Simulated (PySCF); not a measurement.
Vertical excitations of a molecule C₄H₁₀N, multiplicity 2 from TDA-ωB97X/def2-SVPD run with PySCF, as energy in eV (oscillator strength): 2.21 (0.001), 5.64 (0.000), 6.36 (0.014), 6.61 (0.004), 7.60 (0.012), 7.66 (0.000), 7.75 (0.018), 8.30 (0.044), 8.53 (0.005), 8.61 (0.033). Geometry optimised at B3LYP-D3(BJ)/def2-SVP. Other conformers were not sampled.

Q: Identify the compound among the candidates.
A. C[CH]NCC
B. [CH2]CN(C)C
C. [CH2]CNCC
D. CC(C)(C)[NH]

A: D, CC(C)(C)[NH]
